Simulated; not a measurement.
The numbers below are computed, except where a source is named.
Species: the silver ion Ag3+. Configuration: [Ar] 3d10 4s1.5 4p6 4d8 5d0.5 (fractional occupations, a model configuration).

Level of theory: scalar-relativistic Kohn-Sham, LDA (Slater exchange, Perdew-Wang correlation), spin-polarised, spherical densities, point nucleus; open shells are filled with parallel spins first (spin-orbit coupling, left out, can overturn this in heavy ions) (a radial shooting solver on a logarithmic mesh with Libxc functionals).

Energy parts (hartree):
| part | energy |
|---|---|
| total | -5306.49126 |
| kinetic | 5511.55021 |
| electron-nucleus | -12760.36186 |
| Hartree | 2084.88520 |
| exchange-correlation | -142.56482 |

Orbitals (lengths in bohr, moments of r in powers of bohr; <r^-3> diverges for s and p1/2; r(max) is where P^2 peaks):
orbital  occ.  eigenvalue (hartree)     <r^2>   r(max)      <r^4>  <r^-3>
1s up       1             -931.4475  0.001311  0.02018  4.465e-06       -
1s down     1             -931.4406  0.001311  0.02018  4.465e-06       -
2s up       1             -138.6411   0.02150   0.1141  0.0007940       -
2s down     1             -138.6203   0.02150   0.1141  0.0007940       -
2p up       3             -124.6148   0.01692  0.09116  0.0005685    3774
2p down     3             -124.5973   0.01692  0.09115  0.0005684    3775
3s up       1             -26.79032    0.1559   0.3330    0.03726       -
3s down     1             -26.77211    0.1558   0.3330    0.03719       -
3p up       3             -22.18395    0.1573   0.3260    0.03981   674.7
3p down     3             -22.16456    0.1572   0.3260    0.03971   674.9
3d up       5             -14.89845    0.1426   0.2734    0.03809   92.26
3d down     5             -14.87518    0.1424   0.2734    0.03794   92.29
4s up       1              -5.15464    0.9182   0.8184      1.257       -
4s down   0.5              -5.07351    0.9194   0.8178      1.263       -
4p up       3              -3.79360     1.093   0.8694      1.848   117.7
4p down     3              -3.71375     1.097   0.8690      1.869   117.4
4d up       5              -1.81756     1.738   0.9983      5.298   10.77
4d down     3              -1.74576     1.770    1.001      5.536   10.60
5d up     0.5              -0.58954     15.02    3.327      328.8   1.264
5d down     0              -0.55922     15.68    3.372      361.7   1.234

The highest occupied level is 5d up at -16.042 eV. Spin moment in Bohr magnetons: 3. Summed over all electrons, <r^2> = 32.29 bohr^2, which gives a Langevin (diamagnetic) susceptibility term of -25.6 x 10^-6 cm^3/mol.

Time and hardware: the calculation behind this took 0.28 s of wall time on one thread (processor not recorded).
